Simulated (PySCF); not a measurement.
C6H12Se.
Z-matrix (Å and degrees, PBE0-D3(BJ)/def2-SVP geometry), rows numbered from 1:
```
C 
C   1  1.5196
C   2  1.5236  1  113.17
C   3  1.5062  2  113.15  1  -179.64
C   4  1.4977  3  121.40  2   157.92
C   5  1.5028  4   60.34  3  -112.30
Se  6  1.9252  4  123.20  5  -105.01
H   1  1.1020  2  111.29  3   -59.81
H   1  1.1019  2  111.11  3    59.72
H   1  1.1005  2  111.74  3   179.91
H   2  1.1037  1  109.75  3  -121.80
H   2  1.1045  1  109.83  3   122.38
H   3  1.1029  2  109.47  1   -57.64
H   3  1.1047  2  109.60  1    58.62
H   4  1.0972  3  113.79  2   -56.76
H   5  1.0947  4  116.76  6   107.85
H   5  1.0931  4  119.83  6  -107.23
H   6  1.0931  4  116.81  5   106.52
H   7  1.4729  6   95.92  4   -78.78
```

NICS is the negative of the GIAO shielding at a point without a nucleus: at the ring centre (0) and 1 Å above and below it (1); zz is the component along the ring normal. Level: GIAO B3LYP/pcSseg-1 (PySCF, non-relativistic, gas phase) on the PBE0-D3(BJ)/def2-SVP geometry, one conformer. Spin–orbit coupling is left out although an atom past zinc is present.

Ring bond lengths (Å): C4–C5 1.498, C5–C6 1.503, C6–C4 1.508.

Problem. What do the NICS probes read (ppm)?

Solution. 
| ring | type | NICS(0) | NICS(1), two faces | NICS(1)zz, two faces | rms pucker (Å) | centre to ring atoms, mean (Å) |
| --- | --- | --- | --- | --- | --- | --- |
| C4–C5–C6 | 3-membered carbocycle; formal bonds all single | -42.4 | -8.3 / -8.2 | -17.3 / -23.4 | 0.00 | 0.87 |

Problem. What can be read from them?

Solution. 
- C4–C5–C6: mean NICS(1)zz -20.4 ppm, shielded. C4, C5, C6 have four or more neighbours, and the NICS criterion for π rings isn't applied. The two faces differ by 6.1 ppm, so no symmetry operation interchanges them. NICS(0) lies 34 ppm below the mean NICS(1).

Problem. How do the values depend on the level or the medium?

Solution. 
```csv
level,"NICS(0), C4–C5–C6","mean NICS(1)zz, C4–C5–C6"
"B3LYP/pcSseg-1, gas",-42.4,-20.4
"PBE0/pcSseg-1, gas",-43.2,-20.8
```

The geometry is the same throughout.

Wall time of the runs with 19 atoms in the input: B3LYP/pcSseg-1 NMR shielding, 32 s; PBE0/pcSseg-1 NMR shielding, 37 s. They ran on one thread (processor not recorded). Each time covers all that its run computed.
